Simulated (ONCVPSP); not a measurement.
**neptunium: ONCV pseudisation with PBEsol, scalar-relativistic reference atom.**

```json
{
  "Element": "neptunium (Np)",
  "Generator": "ONCVPSP 4.0.1",
  "Type": "optimised norm-conserving Vanderbilt (ONCV)",
  "Functional": "PBEsol",
  "Relativity": "scalar-relativistic",
  "Frozen core": "[Xe] 4f14 5d10",
  "Valence charge": "15",
  "Reference configuration": "5f4 6s2 6p6 6d2 7s1",
  "Partial waves": "6s+7s: rc 2.16 bohr, ncon 3, nbas 7, qcut 4.3 1/bohr, 2 projectors; 6p: rc 1.70 bohr, ncon 4, nbas 8, qcut 4 1/bohr, 2 projectors, debl 1.1 Ha; 6d: rc 2.80 bohr, ncon 3, nbas 7, qcut 3.9 1/bohr, 2 projectors, debl 1.8 Ha; 5f: rc 1.14 bohr, ncon 4, nbas 7, qcut 8.1 1/bohr, 2 projectors, debl 0.5 Ha",
  "Local potential": "polynomial inside 0.90 bohr (lpopt 5, dvloc0 1 Ha)",
  "Core correction": "Teter function, parameters optimised by the program"
}
```

Poles of the logarithmic derivatives, all-electron (AE) and pseudo (PS). Narrow ghost or core levels that the grid stepped over were put in at their known energies. s: poles at -1.5, 4.5 (AE) and -1.5, 2.3 (PS) Ha. p: poles at 1.9 (AE) and 1.8 (PS) Ha. d: poles at 0.6, 4.1 (AE) and -1.6, 0.6, 4.0 (PS) Ha. f: poles at 3.9 (AE) and 3.9 (PS) Ha. Test radii: s 2.20, p 1.73, d 2.84, f 1.16 bohr.

* Cutoffs needed: 146 Ha and 167 Ha (the cutoffs (Ha) at which the residual kinetic energy of the hardest occupied pseudo-wave falls to 1 and 0.1 mHa per electron)
* Ghost test: ghosts flagged at negative energy: s at -429.5 eV, p at -204.6 eV, d at -42.4 eV; GHOST(+) flagged for f at 45.1 eV, s at 62.1 eV; a true bound ghost makes a file unfit for plane-wave use
* Largest excitation error: -7.8 meV (all-electron minus pseudo) for 5f4 6s2 6p6 6d1 7s0, out of 4 test configurations
* rms error of d²Exc/dni dnj: 5.39 mHa without and 1.05 mHa with the model core

Time and hardware: the ONCVPSP run behind this needed 16 s on one thread (processor not recorded).
